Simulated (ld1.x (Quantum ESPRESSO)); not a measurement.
## What one change does to a pseudopotential (Np, TM semilocal)

```
Element                 : Np
Generator               : ld1.x (Quantum ESPRESSO) 7.5
Type                    : norm-conserving Troullier–Martins (semilocal form)
Functional              : Wu–Cohen
Relativity              : scalar-relativistic
Frozen core             : [Xe] 4f14 5d10 6s2
Valence charge          : 13
Reference configuration : 5f4 6p6 6d1 7s2 7p0
Partial waves           : 7s (bound): rc 3.10 bohr; 6p (bound): rc 1.80 bohr; 6d (bound): rc 3.35 bohr; 5f (bound): rc 1.80 bohr
Local potential         : the f channel
Core correction         : none
```

Change: wave 6p (bound): rc 1.80 bohr becomes 6p (bound): rc 2.68 bohr.

Cutoffs: the cutoffs (Ry, on a coarse ladder) from which the occupation-weighted sum of valence levels, in a spherical-Bessel basis at the reference potential, stays within 10 and 1 mRy of its value at 400 Ry; they do not see the model core or the augmentation charge, which bear on the density cutoff. Errors are all-electron minus pseudo energies relative to the spin-unpolarised reference configuration.

Q: Predict the effect on cutoff, ghosts and configuration errors.

A: The potential gets neither clearly harder nor softer (90 Ry and 100 Ry → 90 Ry and 100 Ry); the f channel sets the loose cutoff, while the largest relative change is in p, which becomes softer; of the 7 tests that both files solve, the error grows in 1 and shrinks in 1 by more than 15 % and 0.3 meV (median size 13.0 → 17.6 meV); the range in which the p phases agree narrows (upper end 3.6 → -0.2); neither file shows a bound ghost. A semilocal file is local in each channel, so a ghost entry of none says nothing of the separable form that plane-wave codes build from it.

| quantity | base | changed |
| --- | --- | --- |
| cutoff, loose | 90 Ry | 90 Ry |
| cutoff, tight | 100 Ry | 100 Ry |
| loose cutoff by channel (10 mRy a level) | s 6 Ry, p 25 Ry, d 8 Ry, f 80 Ry | s 6 Ry, p 10 Ry, d 8 Ry, f 80 Ry |
| bound ghosts | none | none |
| error for 5f4 6p6 6d1 7s1 7p0, meV [ΔE 6.85 eV] | -7.4 | -7.4 |
| error for 5f4 6p6 6d1 7s0 7p0, meV [ΔE 19.04 eV] | -32 | -33 |
| error for 5f4 6p6 6d0 7s0 7p0, meV [ΔE 37.36 eV] | -13 | -18 |
| error for 5f5 6p6 6d0 7s2 7p0, meV [ΔE -0.95 eV] | -87 | -47 |
| error for 5f4 6p6 6d2 7s1 7p0, meV [ΔE 2.12 eV] | -8.0 | -7.7 |
| error for 5f4 6p6 6d2 7s0 7p0, meV [ΔE 8.47 eV] | -34 | -32 |
| error for 5f4 6p6 6d1 7s1.5 7p0, meV [ΔE 2.79 eV] | -2.4 | -2.4 |
| s: phases at 3.66 bohr within 0.05 rad from the reference energy up to (Ry; the scan ends near 5) | n/a | n/a |
| p: phases at 3.66 bohr within 0.05 rad from the reference energy up to (Ry; the scan ends near 5) | 3.6 | -0.2 |
| d: phases at 3.66 bohr within 0.05 rad from the reference energy up to (Ry; the scan ends near 5) | 1.4 | 1.4 |
| f: phases at 3.66 bohr within 0.05 rad from the reference energy up to (Ry; the scan ends near 5) | 3.7 | 3.7 |

Of two timed runs behind this, the shorter took 3.2 s of wall time and the longer 4.3 s, on one thread (processor not recorded).
